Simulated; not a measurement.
A nudged elastic band was laid between two geometries of C$_{2}$H$_{9}$NSi$_{2}$ (14 atoms, charge 0, multiplicity 1).

All numbers below come from an electronic-structure code, RKS PBE0-D4/STO-3G.

```json
{"movable images": "7", "climbing image": "yes", "spring": "5.0 eV/Å²", "optimiser": "quadratic models (default)", "start path": "through a guess of the saddle point", "force threshold": "0.03 eV/Å", "iteration limit": "60", "end points": "relaxed"}
```

Image 0:

```xyz
14
Properties=species:S:1:pos:R:3
C -1.808 -0.648 1.367
N -1.344 -1.137 0.263
Si -0.208 -0.087 -0.693
C -0.118 1.675 -0.058
Si 1.807 -1.089 -0.698
H -1.598 0.354 1.796
H -2.496 -1.259 1.981
H -0.767 -0.060 -2.027
H -1.107 2.140 -0.025
H 0.313 1.729 0.946
H 0.510 2.280 -0.720
H 2.332 -1.197 0.642
H 2.743 -0.318 -1.480
H 1.728 -2.413 -1.265
```

Image 8:

```xyz
14
Properties=species:S:1:pos:R:3
C -1.701 -0.521 1.545
N -1.287 -1.133 0.483
Si -0.244 -0.181 -0.664
C -0.184 1.650 -0.264
Si 1.802 -1.116 -0.661
H -1.501 0.532 1.833
H -2.330 -1.069 2.271
H -0.876 -0.342 -1.956
H -1.187 2.086 -0.231
H 0.299 1.845 0.698
H 0.383 2.183 -1.033
H 1.744 -2.499 -1.066
H 2.397 -1.050 0.652
H 2.670 -0.414 -1.577
```

(1) Which bonds break or form, and what moves?

(2) What energy profile does the band end with?

(3) What is the geometry of the highest image?

## Answers

(1) No bond is made or broken. The dihedral N2–Si3–Si5–H12 goes from -62 to 59°. The two ends are copies of one structure, up to a mirror image or an exchange of like atoms.

(2) The forces met the threshold. The highest image is number 4 of 0 to 8, 2.0 kJ/mol above the ends, which have the same energy within 2 meV. A vibrational analysis at the climbing image gives one clearly imaginary mode, 71i cm⁻¹: a first-order saddle point. Limits of this set-up: minimal basis.

| image | path coordinate (Å) | energy (kJ/mol) | dihedral N2–Si3–Si5–H12 (°) |
| --- | --- | --- | --- |
| 0 | 0.00 | 0.0 | -62 |
| 1 | 0.57 | 0.3 | -47 |
| 2 | 1.14 | 1.0 | -32 |
| 3 | 1.71 | 1.7 | -17 |
| 4 | 2.28 | 2.0 | -2 |
| 5 | 2.86 | 1.7 | 13 |
| 6 | 3.44 | 1.0 | 29 |
| 7 | 4.01 | 0.3 | 44 |
| 8 | 4.59 | 0.0 | 59 |

(3) 
```xyz
14
Properties=species:S:1:pos:R:3:forces:R:3
C -1.715 -0.526 1.522 0.01 0.01 -0.01
N -1.317 -1.115 0.441 0.00 -0.01 0.00
Si -0.245 -0.158 -0.674 0.00 0.00 0.00
C -0.156 1.661 -0.232 0.00 0.00 0.00
Si 1.786 -1.135 -0.672 0.00 0.00 0.00
H -1.485 0.512 1.842 0.00 0.00 0.01
H -2.360 -1.077 2.231 0.00 0.00 0.00
H -0.874 -0.275 -1.972 0.00 0.00 0.00
H -1.153 2.109 -0.174 0.00 0.00 0.00
H 0.344 1.829 0.727 0.00 0.00 0.00
H 0.407 2.205 -0.997 0.00 0.00 0.00
H 1.823 -2.254 0.238 0.00 0.00 0.00
H 2.798 -0.192 -0.260 0.00 0.00 0.00
H 2.133 -1.611 -1.990 0.00 0.00 0.00
```

Time of the run: 6.3 min on 1 thread of Intel(R) Xeon(R) 6975P-C (Granite Rapids), with other jobs on the host, peak memory 0.14 GiB.
